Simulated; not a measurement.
The plutonium ion Pu+, 93 electrons, occupied as [Rn] 5f6 7s1 (the NIST ground configuration).

Calculated with a radial shooting solver on a logarithmic mesh with Libxc functionals: scalar-relativistic Kohn-Sham, HCTH/407, spin-polarised, spherical densities, finite nucleus; open shells are filled with parallel spins first (spin-orbit coupling, left out, can overturn this in heavy ions); Fermi nuclear charge, rms radius 5.8948 fm.

Energy parts (hartree):
| part | energy |
|---|---|
| total | -29564.2509 |
| kinetic | 35026.9398 |
| electron-nucleus | -75057.4236 |
| Hartree | 10972.6095 |
| exchange-correlation | -506.3766 |

Orbitals (lengths in bohr, moments of r in powers of bohr; r(90%) holds 90 % of the orbital's charge):
\begin{tabular}{lrrrr}
orbital & occ. & eigenvalue (hartree) & r(90%) & <r> \\ \hline
1s up & 1 & -4488.871 & 0.0246 & 0.01323 \\
1s down & 1 & -4488.871 & 0.0246 & 0.01323 \\
2s up & 1 & -847.0687 & 0.0868 & 0.05550 \\
2s down & 1 & -847.0676 & 0.0868 & 0.05550 \\
2p up & 3 & -699.2643 & 0.0851 & 0.05199 \\
2p down & 3 & -699.2633 & 0.0851 & 0.05199 \\
3s up & 1 & -215.6290 & 0.210 & 0.1432 \\
3s down & 1 & -215.6056 & 0.210 & 0.1432 \\
3p up & 3 & -174.7792 & 0.221 & 0.1479 \\
3p down & 3 & -174.7549 & 0.221 & 0.1478 \\
3d up & 5 & -140.3711 & 0.208 & 0.1346 \\
3d down & 5 & -140.3518 & 0.208 & 0.1346 \\
4s up & 1 & -55.78849 & 0.442 & 0.3092 \\
4s down & 1 & -55.77275 & 0.442 & 0.3093 \\
4p up & 3 & -42.43494 & 0.482 & 0.3338 \\
4p down & 3 & -42.42149 & 0.482 & 0.3338 \\
4d up & 5 & -29.36251 & 0.511 & 0.3458 \\
4d down & 5 & -29.34774 & 0.511 & 0.3457 \\
4f up & 7 & -15.64322 & 0.525 & 0.3398 \\
4f down & 7 & -15.62040 & 0.525 & 0.3396 \\
5s up & 1 & -12.65570 & 0.902 & 0.6397 \\
5s down & 1 & -12.57814 & 0.899 & 0.6379 \\
5p up & 3 & -8.48566 & 1.03 & 0.7212 \\
5p down & 3 & -8.38142 & 1.02 & 0.7184 \\
5d up & 5 & -4.19323 & 1.23 & 0.8434 \\
5d down & 5 & -4.06002 & 1.22 & 0.8393 \\
5f up & 6 & -0.36010 & 2.22 & 1.363 \\
5f down & 0 & -0.22480 & 2.60 & 1.497 \\
6s up & 1 & -2.08599 & 2.00 & 1.410 \\
6s down & 1 & -1.94002 & 2.03 & 1.425 \\
6p up & 3 & -1.09546 & 2.54 & 1.753 \\
6p down & 3 & -0.98536 & 2.63 & 1.806 \\
6d up & 0 & -0.26668 & 4.58 & 2.965 \\
6d down & 0 & -0.24399 & 4.30 & 3.018 \\
7s up & 1 & -0.33664 & 5.32 & 3.692 \\
7s down & 0 & -0.34901 & 4.52 & 3.460 \\
7p up & 0 & -0.18926 & 7.77 & 5.227 \\
7p down & 0 & -0.15749 & 4.76 & 3.683 \\
\end{tabular}

The highest occupied level is 7s up at -9.161 eV. The configuration is held as typed, so some empty levels lie below it. The spin density at the nucleus is 192.0 e/bohr^3 (1s 0.6, 2s -2.4, 3s -15.0, 4s 14.1, 5s -68.9, 6s 56.3, 7s 207.4).

The run behind this took 0.42 s of wall time on one thread (processor not recorded).
